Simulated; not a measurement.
Results of a calculation; reference values are marked as such.
Ac9+, configuration [Xe] 4f14 5d(3/2: 4, 5/2: 5) 6s2 6p(1/2: 1, 3/2: 0) (not the ground configuration).

Level of theory: Dirac Kohn-Sham, relativistic LDA (MacDonald-Vosko exchange, VWN5 correlation), spin-unpolarised, spherical densities, finite nucleus; Fermi nuclear charge, rms radius 5.6697 fm (a radial shooting solver on a logarithmic mesh with Libxc functionals).

Energy parts (eV):
part                       energy
total                  -698785.90
kinetic                 836779.54
electron-nucleus      -1778595.11
Hartree                 253164.72
exchange-correlation    -10135.05

Orbitals (lengths in bohr, moments of r in powers of bohr; <r^-3> diverges for s and p1/2; r(90%) holds 90 % of the orbital's charge):
\begin{tabular}{lrrrrrr}
orbital & occ. & eigenvalue (eV) & <r^2> & r(90%) & <r> & <r^-3> \\ \hline
1s1/2 & 2 & -106061.5 & 0.0002903 & 0.0266 & 0.01441 & - \\
2s1/2 & 2 & -19681.41 & 0.004295 & 0.0942 & 0.05973 & - \\
2p1/2 & 2 & -18986.96 & 0.002977 & 0.0818 & 0.04856 & - \\
2p3/2 & 4 & -15786.74 & 0.004144 & 0.0948 & 0.05832 & 31010 \\
3s1/2 & 2 & -5001.915 & 0.02773 & 0.229 & 0.1553 & - \\
3p1/2 & 2 & -4681.785 & 0.02497 & 0.221 & 0.1460 & - \\
3p3/2 & 4 & -3950.055 & 0.03112 & 0.245 & 0.1636 & 7585 \\
3d3/2 & 4 & -3429.660 & 0.02342 & 0.220 & 0.1413 & 1349 \\
3d5/2 & 6 & -3277.656 & 0.02507 & 0.226 & 0.1465 & 1059 \\
4s1/2 & 2 & -1332.506 & 0.1297 & 0.485 & 0.3387 & - \\
4p1/2 & 2 & -1188.832 & 0.1297 & 0.490 & 0.3374 & - \\
4p3/2 & 4 & -1000.832 & 0.1582 & 0.540 & 0.3732 & 1965 \\
4d3/2 & 4 & -767.8465 & 0.1589 & 0.551 & 0.3712 & 325.2 \\
4d5/2 & 6 & -732.7467 & 0.1682 & 0.566 & 0.3822 & 248.7 \\
4f5/2 & 6 & -425.8937 & 0.1658 & 0.585 & 0.3754 & 59.98 \\
4f7/2 & 8 & -416.9945 & 0.1705 & 0.593 & 0.3809 & 56.38 \\
5s1/2 & 2 & -378.0571 & 0.5671 & 1.01 & 0.7123 & - \\
5p1/2 & 2 & -323.2425 & 0.6195 & 1.06 & 0.7429 & - \\
5p3/2 & 4 & -279.7747 & 0.7522 & 1.17 & 0.8191 & 454.2 \\
5d3/2 & 4 & -198.3741 & 0.9531 & 1.33 & 0.9179 & 62.14 \\
5d5/2 & 5 & -191.7602 & 1.006 & 1.37 & 0.9434 & 47.20 \\
6s1/2 & 2 & -143.6333 & 2.334 & 2.02 & 1.452 & - \\
6p1/2 & 1 & -125.1942 & 2.691 & 2.18 & 1.557 & - \\
6p3/2 & 0 & -114.5697 & 3.151 & 2.35 & 1.686 & 114.1 \\
\end{tabular}

The highest occupied level is 6p1/2 at -125.19 eV. The density falls to 0.001 e/bohr^3 at r = 2.77 bohr. The electron density at the nucleus is 4.764e+06 e/bohr^3. Summed over all electrons, <r^2> = 27.24 bohr^2, which gives a Langevin (diamagnetic) susceptibility term of -21.6 x 10^-6 cm^3/mol.

Run time: the calculation behind this took 0.15 s of wall time on one thread (processor not recorded).
